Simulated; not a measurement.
Results of a calculation; reference values are marked as such.
Ionisation ladder of tantalum, from Ta XLV to Ta LXVI. Each ion is in the ground configuration listed by NIST, and IE = E(next ion) - E(this ion). Level of theory: scalar-relativistic Kohn-Sham, PBEsol, spin-polarised, spherical densities, finite nucleus; open shells are filled with parallel spins first (spin-orbit coupling, left out, can overturn this in heavy ions); Fermi nuclear charge, rms radius 5.3507 fm (a radial shooting solver on a logarithmic mesh with Libxc functionals).

species,configuration,E (hartree),"IE, Delta-SCF (eV)",<r> HOMO (bohr),"IE, NIST (eV)",kind,error (eV)
Ta XLV,[Ar] 3d10 4s1,-14283.9398,2325.4,0.398,2315,semi-emp.,+10.7
Ta XLVI,[Ar] 3d10,-14198.4819,3920.1,0.180,3899,exp.,+21.4
Ta XLVII,[Ar] 3d9,-14054.4197,4044.2,0.178,4014,theory,+30.2
Ta XLVIII,[Ar] 3d8,-13905.7963,4169.4,0.177,4143,theory,+26.4
Ta XLIX,[Ar] 3d7,-13752.5744,4295.4,0.176,4278,theory,+17.4
Ta L,[Ar] 3d6,-13594.7222,4422.0,0.174,4410,theory,+12.0
Ta LI,[Ar] 3d5,-13432.2160,4586.1,0.172,4537,theory,+49.1
Ta LII,[Ar] 3d4,-13263.6784,4718.3,0.171,4745,theory,-26.7
Ta LIII,[Ar] 3d3,-13090.2844,4851.4,0.170,4877,theory,-25.6
Ta LIV,[Ar] 3d2,-12911.9983,4985.3,0.169,5024,theory,-38.7
Ta LV,[Ar] 3d1,-12728.7904,5119.8,0.168,5159,theory,-39.2
Ta LVI,[Ar],-12540.6394,5637.9,0.188,5537,theory,+100.9
Ta LVII,[Ne] 3s2 3p5,-12333.4504,5756.2,0.187,5655,theory,+101.2
Ta LVIII,[Ne] 3s2 3p4,-12121.9153,5872.4,0.186,5785,theory,+87.4
Ta LIX,[Ne] 3s2 3p3,-11906.1071,6026.1,0.185,5907,theory,+119.1
Ta LX,[Ne] 3s2 3p2,-11684.6519,6147.2,0.184,6364,theory,-216.8
Ta LXI,[Ne] 3s2 3p1,-11458.7480,6266.1,0.184,6502,theory,-235.9
Ta LXII,[Ne] 3s2,-11228.4722,6787.3,0.187,6769,theory,+18.3
Ta LXIII,[Ne] 3s1,-10979.0441,6917.7,0.186,6900,theory,+17.7
Ta LXIV,[Ne],-10724.8217,15530.7,0.0692,15137,theory,+393.7
Ta LXV,[He] 2s2 2p5,-10154.0804,15854.3,0.0688,15461,theory,+393.3
Ta LXVI,[He] 2s2 2p4,-9571.4452,16171.7,0.0684,15820,theory,+351.7

Reference values: NIST Atomic Spectra Database (exp. = measured, semi-emp. = semi-empirical, theory = theoretical value adopted there). Errors are taken from the NIST values before rounding. The ionisation energy per charge of the ion left behind rises most, in proportion, at Ta LXIV ([Ne]), from 109.81 to 242.67 eV. Open shells are spherical and high-spin; term and fine-structure splittings are not resolved. Spin-orbit splitting is averaged out at the scalar-relativistic level.

Run times: 23 timed runs behind this needed 0.09 to 0.18 s of wall time each (median 0.14 s), on one thread (processor not recorded).
